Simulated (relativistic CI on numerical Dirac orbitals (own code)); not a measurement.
# Lv20+: q coefficients and field-shift factors

Computed by Dirac-Coulomb-Breit CI, orbitals from a KLI potential per configuration, derivatives by finite differences, unscaled Slater integrals, QED left out (own radial code, finite nucleus).

Configuration list (outside the closed core [Xe] 4f14 5d10): 5f10.6s2.6p6, 5f12.6p6, 5f11.6s.6p6, 5f12.6s2.6p4, 5f12.6s.6p5, 5f11.6p6.7s, 5f10.6p6.7s2. Levels of other configurations are missing.

With x = (α/α₀)² − 1 an excitation energy changes as ω = ω₀ + qx; K = 2q/ω₀ is the relative enhancement. Terms are leading LS components, so labels can repeat. The field-shift factor is F = δν/δ⟨r²⟩ for the transition from the lowest level.

Lowest level 5f12.6s2.6p4 5I_8.

```tsv
Level	ω₀ (cm⁻¹)	q (cm⁻¹)	K	F (GHz/fm²)
5f12.6s2.6p4 3I_7	4560.7	237.3	0.104	5.41
5f12.6s2.6p4 3H_6	5374.9	-2277	-0.847	4.92
5f12.6s2.6p4 3H_6	9490.9	3123	0.658	-3.73
5f12.6s2.6p4 3F_4	9750.1	1833	0.376	-0.868
5f12.6s2.6p4 3G_5	15269.9	3044	0.399	-0.867
5f12.6s2.6p4 3D_3	17122.2	1632	0.191	1.04
5f12.6s2.6p4 3F_4	18486.0	3680	0.398	-1.01
5f12.6s2.6p4 3G_5	21027.4	3023	0.288	4.92
5f12.6s2.6p4 3F_2	22360.7	4190	0.375	-0.342
5f12.6s2.6p4 3F_4	33355.3	3197	0.192	-0.463
5f12.6s2.6p4 3D_2	34628.4	2151	0.124	1.68
5f12.6s2.6p4 3P_0	38635.9	6026	0.312	7.48
5f12.6s2.6p4 3D_3	42417.3	3778	0.178	6.2
5f12.6s2.6p4 3P_1	43377.2	2953	0.136	8.99
5f12.6s2.6p4 3H_6	48412.2	8624	0.356	-22.3
5f12.6s2.6p4 3F_4	57178.7	7292	0.255	-15.9
5f12.6s2.6p4 3P_2	68639.6	8583	0.25	-0.188
5f12.6s2.6p4 3H_5	72676.7	60590	1.67	54.4
5f12.6s2.6p4 5I_7	76343.7	60830	1.59	55.5
5f12.6s2.6p4 5H_6	76425.9	58370	1.53	56.9
5f12.6s2.6p4 3G_3	77430.8	62990	1.63	51.6
5f12.6s2.6p4 5G_4	79636.1	61740	1.55	55.9
5f12.6s2.6p4 3F_2	84337.9	56450	1.34	50.9
```

At this charge energies of transitions that change n are usually good to better than 1 %, and those within a shell (Δn = 0) to a few per cent. Terms inside the open d or f shell come out 10 to 20 % too wide with unscaled integrals.
